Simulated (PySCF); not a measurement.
Someone meant to run PBE0/6-31G, IEF-PCM(water) (PySCF) on C₂H₈AlN (SMILES C[CH2][AlH][NH2]), singlet, geometry from GFN2-xTB (such geometries of metal compounds can be far from the true shape).

PySCF was given this input:
```python
from pyscf import gto, scf, dft, solvent

mol = gto.Mole()
mol.atom = '''
    Al   -0.65561810    0.62379236    0.28047236
    H    -2.05406485    1.24855277    0.10760609
    C     0.28050885   -0.08036133   -1.34985206
    C     0.85264919   -1.49798897   -1.17385262
    H     1.10667603    0.57922373   -1.65652680
    H    -0.41356800   -0.08183353   -2.20421347
    H     0.05397944   -2.21607569   -0.99189897
    H     1.53218490   -1.53596801   -0.32307271
    H     1.40356078   -1.81798646   -2.05965156
    N    -0.03194867    0.57564758    1.94326840
    H    -0.52433137    0.96333919    2.74013049
    H     0.84329095    0.19201605    2.28083534
'''
mol.basis = '6-31g'
mol.verbose = 3
mol.build()

mf = dft.RKS(mol)
mf.xc = 'pbe0'
mf = mf.PCM()
mf.with_solvent.method = 'IEFPCM-SMD'
mf.with_solvent.eps = 78.3553
mf.kernel()
```

What the program printed (banner, timings and long lists left out):

```
WARN: PCM is an experimental feature. It is still in testing.
Features and APIs may be changed in the future.

Traceback (most recent call last):
  File "input.py", line 27, in <module>
  File "<string>", line 2, in kernel
  File "site-packages/pyscf/scf/hf.py", line 2099, in scf
  File "site-packages/pyscf/scf/hf.py", line 132, in kernel
  File "site-packages/pyscf/solvent/_attach_solvent.py", line 88, in get_veff
  File "site-packages/pyscf/solvent/ddcosmo.py", line 764, in kernel
  File "site-packages/pyscf/solvent/pcm.py", line 470, in _get_vind
  File "site-packages/pyscf/solvent/pcm.py", line 445, in build
RuntimeError: Unknown implicit solvent model: IEFPCM-SMD
```

**Question.** Diagnose this run.

**Answer.** The model's name is misspelt. The run stops with an error: `RuntimeError: Unknown implicit solvent model: IEFPCM-SMD`. Mend: 'IEF-PCM'.
```diff
 mf = mf.PCM()
-mf.with_solvent.method = 'IEFPCM-SMD'
+mf.with_solvent.method = 'IEF-PCM'
 mf.with_solvent.eps = 78.3553
```
The mended run converges to -377.89398 Eh.
